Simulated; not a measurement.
All-electron atom: W+ in [Xe] 4f14 5d4 6s1.

Calculated with a radial shooting solver on a logarithmic mesh with Libxc functionals: scalar-relativistic Kohn-Sham, SOGGA, spin-polarised, spherical densities, finite nucleus; open shells are filled with parallel spins first (spin-orbit coupling, left out, can overturn this in heavy ions); Fermi nuclear charge, rms radius 5.3658 fm.

Energy parts (Ry):
| part | energy |
|---|---|
| total | -32268.9754 |
| kinetic | 35540.7064 |
| electron-nucleus | -79747.8115 |
| Hartree | 12572.7493 |
| exchange-correlation | -634.6197 |

Orbitals (lengths in bohr, moments of r in powers of bohr; <r^-3> diverges for s and p1/2):
orbital  occ.  eigenvalue (Ry)  <r^-3>
1s up       1        -5104.565       -
1s down     1        -5104.565       -
2s up       1        -881.5418       -
2s down     1        -881.5290       -
2p up       3        -771.3140   19740
2p down     3        -771.3036   19740
3s up       1        -203.4042       -
3s down     1        -203.4000       -
3p up       3        -170.7466    4402
3p down     3        -170.7419    4402
3d up       5        -133.1065   565.7
3d down     5        -133.0980   565.7
4s up       1        -42.35170       -
4s down     1        -42.34031       -
4p up       3        -31.63383    1024
4p down     3        -31.62279    1023
4d up       5        -18.03418   112.5
4d down     5        -18.02063   112.5
5s up       1         -6.38392       -
5s down     1         -6.26306       -
5p up       3         -3.77171   145.0
5p down     3         -3.60614   150.2
4f up       7         -2.97064   19.01
4f down     7         -2.94113   19.16
6s up       1         -0.95423       -
5d up       4         -0.93404   7.052
5d down     0         -0.69447   7.462

The highest occupied level is 5d up at -12.708 eV. The spin density at the nucleus is 81.72 e/bohr^3 (1s 0.22, 2s -1.01, 3s 0.17, 4s 1.03, 5s -17.89, 6s 99.20). The density falls to 0.001 e/bohr^3 at r = 4.25 bohr.

The calculation behind this took 0.28 s on one thread of Arm Neoverse V2. The host was shared with other jobs, which can slow a run.
